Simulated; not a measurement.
Two isomers of C2H6OSi: A = `C[SiH]1CO1`, B = `CC(=O)[SiH3]`.

Program: an electronic-structure code. Geometries: PBE0-D4/def2-TZVP. ΔE: electronic, gas phase. CBS: MP2 limit from def2 TZ/QZ plus the TZ coupled-cluster correction, frozen cores. Functionals use def2-TZVPP. B3LYP here is the variant with VWN-RPA as its local correlation; programs differ in this.

(1) Which isomer does CCSD(T)/CBS put lower? Give the gap. (Estimate.)

(2) Give E(B) − E(A) in kcal/mol with B3LYP, PBE0-D4, B2PLYP, HF/def2-TZVPP, CCSD/def2-TZVPP, LDA (SPW92), CCSD(T)/def2-SVP. (An estimate is asked.)

(3) Does the order hold for the free energy at 298.15 K (harmonic terms from PBE0-D4)? (Best estimate.)

Largest T1 diagnostic: 0.015.

Results:

(1) The program gave: A, by 11.9 kcal/mol.

(2) The calculation gave: B3LYP 8.7, PBE0-D4 12.1, B2PLYP 10.1, HF/def2-TZVPP 4.4, CCSD/def2-TZVPP 10.6, LDA (SPW92) 14.4, CCSD(T)/def2-SVP -0.8. The order is the other way round with CCSD(T)/def2-SVP.

(3) Computed: Yes: G(B) − G(A) = +7.0 kcal/mol. Modes under 60 cm⁻¹, often nearly free rotors, make the harmonic entropy too high.

From PBE to PBE0 (25 % exact exchange), in def2-TZVPP and without D4, E(B) − E(A) moves by +1.6 kcal/mol. In def2-TZVPP, CCSD(T) changes the Hartree–Fock value by +6.2 kcal/mol (the triples alone add +0.1 kcal/mol) and MP2 changes it by +9.3 kcal/mol.

Wall-clock times of runs on species here (10 atoms): PBE0-D4/def2-TZVPP single point (2 runs), 1.7 to 3.1 s each; CCSD(T)/def2-SVP single point (2 runs), 2 to 3.5 s each; CCSD(T)/def2-TZVPP single point (2 runs), 30 s to 1.7 min each; PBE0-D4/def2-TZVP vibrational analysis (2 runs), 74 s to 2.3 min each. They ran on 2 threads of Arm Neoverse V2 or Intel Xeon 6975P-C. The hosts were shared, and the program was a development build.
